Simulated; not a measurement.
Program: an electronic-structure code. Geometries: PBE0-D4/def2-TZVP. ΔE: electronic, gas phase. CBS: MP2 limit from def2 TZ/QZ plus the TZ coupled-cluster correction, frozen cores. Functionals use def2-TZVPP. For Ga outer-core shells are correlated without core-valence functions, which leaves a few kJ/mol of doubt a bond. Scalar relativity is left out up to krypton. One conformer a species, not always the lowest.

Consider the redistribution: `C[Si](C)(N)S` + `O=[C](O)[GaH2]` → `C[Si](C)(N)O` + `O=[C](S)[GaH2]`.

`C[Si](C)(N)S`:

```xyz
14

C    -0.475   -1.254    1.075
Si    0.147    0.218    0.118
C    -0.409    0.188   -1.659
N     1.863    0.219    0.161
S    -0.568    2.034    1.059
H    -0.145   -2.184    0.605
H    -1.567   -1.258    1.117
H    -0.106   -1.233    2.103
H    -0.079   -0.732   -2.149
H    -0.001    1.040   -2.208
H    -1.498    0.244   -1.728
H     2.337    0.089    1.041
H     2.374    0.862   -0.423
H    -1.874    1.767    0.887
```

`O=[C](O)[GaH2]`:

Cartesian coordinates in Å:
```
O 1.380 1.003 0.361
C 0.628 0.066 0.263
O 0.949 -1.158 0.716
Ga -1.171 0.297 -0.597
H 1.842 -1.099 1.099
H -2.360 0.760 0.303
H -1.268 0.131 -2.146
```

`C[Si](C)(N)O`:

Cartesian coordinates in Å:
```
C 0.652 1.295 -1.026
Si 0.052 0.114 0.281
C 0.266 -1.662 -0.249
N -1.608 0.287 0.700
O 0.983 0.487 1.597
H 0.468 2.330 -0.726
H 1.727 1.184 -1.189
H 0.142 1.122 -1.976
H -0.305 -1.882 -1.156
H 1.317 -1.871 -0.460
H -0.062 -2.354 0.531
H -2.295 -0.358 0.348
H -2.016 1.186 0.896
H 0.678 0.122 2.429
```

`O=[C](S)[GaH2]`:

Z-matrix (Å, degrees):
```
C
S 1 1.805
Ga 1 2.036 2 117.6
O 1 1.199 2 119.6 3 -180.0
H 2 1.342 1 95.5 3 -0.0
H 3 1.561 1 117.8 2 -179.9
H 3 1.571 1 117.2 2 0.1
```

```
         species  PBE0 energy (Eh)
  `C[Si](C)(N)S`        -823.81512
`O=[C](O)[GaH2]`       -2114.82247
  `C[Si](C)(N)O`        -500.94714
`O=[C](S)[GaH2]`       -2437.68902
```

Problem. Work out ΔE.

Solution. ΔE = (-500.94714) + (-2437.68902) − (-823.81512) − (-2114.82247) = 0.00143 Eh = +0.9 kcal/mol. CCSD(T)/CBS gives -1.8 kcal/mol.

Largest T1 diagnostic among the species: 0.017.

In def2-TZVPP, CCSD(T) changes the Hartree–Fock value by −1.8 kcal/mol (the triples alone add −0.4 kcal/mol) and MP2 changes it by −1.8 kcal/mol. From PBE to PBE0 (25 % exact exchange), in def2-TZVPP and without D4, ΔE moves by +0.9 kcal/mol.

Wall-clock times of runs on species here (7 to 14 atoms): PBE0-D4/def2-TZVPP single point (4 runs), 1.5 to 5.5 s each on 2 to 4 threads, plus one NVIDIA H100 GPU for one of the runs; CCSD(T)/def2-TZVPP single point (4 runs), 3.8 s to 15 min each on 2 to 4 threads, plus one NVIDIA H100 GPU for one of the runs; PBE0-D4/def2-TZVP relaxation (4 runs), 15 s to 2.1 min each on 2 to 4 threads, plus one NVIDIA H100 GPU for one of the runs; PBE0-D4/def2-TZVP vibrational analysis (2 runs), 40 s to 2.7 min each on 2 to 4 threads. They ran on various AMD EPYC, Arm Neoverse and Intel Xeon processors (where recorded). Some hosts and some GPUs were shared with other jobs. The program was a development build.
